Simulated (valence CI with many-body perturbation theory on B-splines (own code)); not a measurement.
**Rf⁺: calculated level list**

Method: valence CI with perturbative core correlation (CI+MBPT): three valence electrons over a frozen Dirac-Fock core [Rn] 5f14, radial functions for each j: 7 s, 7 p, 8 d, 6 f, 4 g, 1 h, with the one-electron correlation potential Σ1 (screened to all orders), the two-electron term Σ2, the three-electron term Σ3, Breit, model QED; selected single and double excitations, second order for the rest, scaled by the run's own slope (own B-spline code, finite nucleus).

For open d shells near neutrality this method errs by about 400 cm⁻¹ on average, and by 1,000 to 3,000 in the worst levels.

Levels 91 to 135 of 150, with energies above the lowest level, (6d3/2 7s^2) J=3/2. "Leading %" is the weight of the configuration and term that name the level; weights of strongly mixed levels are sums over their largest components and can fall short. In the jj column 3d3/2^4 stands for four electrons in 3d with j = 3/2. Lifetimes count E1, E2, E3, M1 and M2 decay at the calculated energies, and are blank where another channel may lead or the interval is too uncertain; long ones can be off by a factor of two.

| No. | Configuration | Term | J | E (cm⁻¹) | Leading % | g | Lifetime | Second component | Leading jj |
| --- | --- | --- | --- | --- | --- | --- | --- | --- | --- |
| 91 | 6d 7s 8s | 4D | 5/2 | 74258 | 58 | 1.304 | 2.15 ns | 27 % 6d 7s 8s 2D | 6d3/2 7s 8s (80 %) |
| 92 | 6d2 7p | 2F° | 5/2 | 74664 | 56 | 1.042 | 2.53 ns | 28 % 6d2 7p 4D° | 6d5/2^2 7p1/2 (57 %) |
| 93 | 7s2 7d | 2D | 3/2 | 74825 | 51 | 0.885 | 2.21 ns | 16 % 6d 7s 8s 2D | 7s^2 7d3/2 (51 %) |
| 94 | 7s2 7d | 2D | 5/2 | 75154 | 33 | 1.312 | 4.74 ns | 24 % 7s 7p2 4P | 7s 7p1/2 7p3/2 (45 %) |
| 95 | 6d2 7p | 4P° | 3/2 | 76132 | 46 | 1.610 | 1.25 ns | 26 % 6d2 7p 4S° | 6d3/2 6d5/2 7p3/2 (49 %) |
| 96 | 6d2 7p | 2F° | 7/2 | 76519 | 40 | 1.191 | 1.26 ns | 26 % 6d2 7p 4D° | 6d3/2 6d5/2 7p3/2 (72 %) |
| 97 | 7s2 8p | 2P° | 1/2 | 76842 | 86 | 0.672 | 10.4 ns |  | 7s^2 8p1/2 (86 %) |
| 98 | 6d2 7p | 4P° | 1/2 | 77620 | 49 | 2.072 | 1.34 ns | 32 % 6d2 7p 2S° | 6d3/2 6d5/2 7p3/2 (83 %) |
| 99 | 6d 7s 8s | 2D | 3/2 | 77642 | 60 | 0.806 | 3.63 ns | 22 % 7s2 7d 2D | 6d3/2 7s 8s (59 %) |
| 100 | 6d2 7p | 2D° | 5/2 | 77862 | 50 | 1.260 | 1.45 ns | 38 % 6d2 7p 4D° | 6d3/2 6d5/2 7p3/2 (72 %) |
| 101 | 7s2 7d | 2D | 5/2 | 78352 | 42 | 1.333 | 1.84 ns | 27 % 7s 7p2 4P | 7s^2 7d5/2 (42 %) |
| 102 | 6d2 7p | 2G° | 9/2 | 78703 | 72 | 1.156 | 2.16 ns | 20 % 6d2 7p 4F° | 6d3/2 6d5/2 7p3/2 (53 %) |
| 103 | 6d2 7p | 4D° | 7/2 | 78850 | 69 | 1.334 | 1.49 ns | 14 % 6d2 7p 2F° | 6d3/2 6d5/2 7p3/2 (72 %) |
| 104 | 7s 7p2 | 2D | 3/2 | 78893 | 20 | 0.902 | 965 ps | 13 % 6d 7p2 4F | 6d3/2 7p1/2^2 (38 %) |
| 105 | 6d2 7p | 4P° | 5/2 | 78968 | 54 | 1.411 | 1.34 ns | 21 % 6d2 7p 2D° | 6d3/2 6d5/2 7p3/2 (85 %) |
| 106 | 6d2 7p | 2P° | 3/2 | 80508 | 54 | 1.183 | 1.81 ns | 20 % 6d2 7p 2D° | 6d3/2 6d5/2 7p3/2 (63 %) |
| 107 | 6d 7s 8s | 4D | 7/2 | 80591 | 94 | 1.428 | 2.09 ns |  | 6d5/2 7s 8s (94 %) |
| 108 | 7s2 8p | 2P° | 3/2 | 80887 | 85 | 1.331 | 4.68 ns |  | 7s^2 8p3/2 (85 %) |
| 109 | 7s 7p2 | 2P | 1/2 | 81212 | 56 | 0.978 | 537 ps | 16 % 6d 7p2 2P | 7s 7p1/2 7p3/2 (61 %) |
| 110 | 6d2 7p | 2D° | 3/2 | 81649 | 57 | 0.988 | 1.87 ns | 7 % 6d2 7p 4S° | 6d3/2 6d5/2 7p3/2 (65 %) |
| 111 | 6d2 7p | 2G° | 9/2 | 81663 | 56 | 1.092 | 1.54 ns | 25 % 6d2 7p 2H° | 6d5/2^2 7p3/2 (60 %) |
| 112 | 6d 7s 8s | 2D | 5/2 | 82115 | 42 | 1.179 | 2.30 ns | 21 % 6d 7s 8s 4D | 6d5/2 7s 8s (61 %) |
| 113 | 6d 7s 7d | 2D | 3/2 | 82615 | 21 | 0.833 | 1.70 ns | 18 % 6d 7s 8s 2D | 6d3/2 7s 7d3/2 (39 %) |
| 114 | 6d2 7p | 2P° | 1/2 | 82692 | 66 | 0.805 | 1.92 ns | 14 % 6d2 7p 2S° | 6d5/2^2 7p3/2 (41 %) |
| 115 | 6d2 7p | 2H° | 11/2 | 82871 | 85 | 1.111 | 2.20 ns | 11 % 6d2 7p 4G° | 6d5/2^2 7p3/2 (50 %) |
| 116 | 6d 7s 7d | 4G | 5/2 | 82887 | 45 | 0.791 | 1.80 ns | 31 % 6d 7s 7d 2F | 6d3/2 7s 7d3/2 (71 %) |
| 117 | 6d 7s 7d | 4D | 1/2 | 83043 | 64 | 0.257 | 1.55 ns | 25 % 6d 7s 7d 2P | 6d3/2 7s 7d3/2 (88 %) |
| 118 | 6d 7p2 | 4F | 3/2 | 83449 | 28 | 0.717 | 995 ps | 19 % 7s 7p2 2D | 7s 7p1/2 7p3/2 (24 %) |
| 119 | 6d2 7p | 2D° | 5/2 | 83571 | 50 | 1.132 | 1.60 ns | 10 % 6d2 7p 2F° | 6d3/2 6d5/2 7p3/2 (45 %) |
| 120 | 6d 7s 7d | 4G | 5/2 | 83927 | 41 | 0.805 | 2.07 ns | 22 % 6d 7s 7d 2F | 6d3/2 7s 7d5/2 (58 %) |
| 121 | 6d 7s 7d | 4D | 3/2 | 84004 | 51 | 1.133 | 1.73 ns | 15 % 6d 7s 7d 2P | 6d3/2 7s 7d3/2 (52 %) |
| 122 | 6d 7s 7d | 2G | 7/2 | 84030 | 31 | 1.017 | 1.98 ns | 30 % 6d 7s 7d 4G | 6d3/2 7s 7d3/2 (83 %) |
| 123 | 6d2 7p | 2P° | 1/2 | 84130 | 30 | 0.578 | 2.88 ns | 29 % 6d 7s 8p 2P° | 6d3/2 7s 8p1/2 (49 %) |
| 124 | 6d 7s 8p | 4F° | 3/2 | 84370 | 76 | 0.495 | 17.1 ns | 13 % 6d 7s 8p 2D° | 6d3/2 7s 8p1/2 (92 %) |
| 125 | 6d 7s 8s | 2D | 5/2 | 84529 | 47 | 1.166 | 2.60 ns | 10 % 6d 7s 7d 4F | 6d5/2 7s 8s (47 %) |
| 126 | 6d 7s 7d | 4G | 7/2 | 84782 | 48 | 1.026 | 2.13 ns | 21 % 6d 7s 7d 2G | 6d3/2 7s 7d5/2 (86 %) |
| 127 | 6d 7s 7d | 4F | 3/2 | 85159 | 63 | 0.663 | 1.88 ns | 9 % 6d 7s 7d 2P | 6d3/2 7s 7d3/2 (59 %) |
| 128 | 6d2 7p | 2D° | 5/2 | 85251 | 15 | 1.115 | 2.01 ns | 15 % 6d2 7p 4P° | 6d5/2^2 7p3/2 (45 %) |
| 129 | 6d 7s 7d | 4D | 5/2 | 85353 | 30 | 1.169 | 2.38 ns | 23 % 6d 7s 7d 4F | 6d3/2 7s 7d5/2 (43 %) |
| 130 | 6d 7s 8p | 4D° | 1/2 | 85594 | 54 | 0.312 | 3.64 ns | 28 % 6d2 7p 2P° | 6d3/2 7s 8p1/2 (35 %) |
| 131 | 6d 7s 7d | 2G | 7/2 | 85779 | 30 | 1.141 | 2.54 ns | 22 % 6d 7s 7d 4D | 6d3/2 7s 7d5/2 (80 %) |
| 132 | 6d2 7p | 2F° | 7/2 | 85829 | 55 | 1.146 | 1.53 ns | 13 % 6d2 7p 4D° | 6d5/2^2 7p3/2 (76 %) |
| 133 | 6d 7s 8p | 4F° | 5/2 | 85850 | 38 | 1.071 | 3.14 ns | 16 % 6d2 7p 2F° | 6d3/2 7s 8p1/2 (45 %) |
| 134 | 6d 7s 7d | 4D | 3/2 | 85856 | 18 | 1.227 | 1.78 ns | 15 % 6d 7s 7d 4S | 6d3/2 7s 7d5/2 (49 %) |
| 135 | 6d 7s 8p | 4D° | 3/2 | 86080 | 54 | 1.261 | 12.6 ns | 19 % 6d 7s 8p 2P° | 6d3/2 7s 8p1/2 (76 %) |

Where two levels of one J and parity lie close, their mixing, g and order are uncertain.

Timing: the calculation behind this took 2.4 min of wall time on one thread of Intel Xeon at 2.3 GHz. The host was shared, so the time is rough.
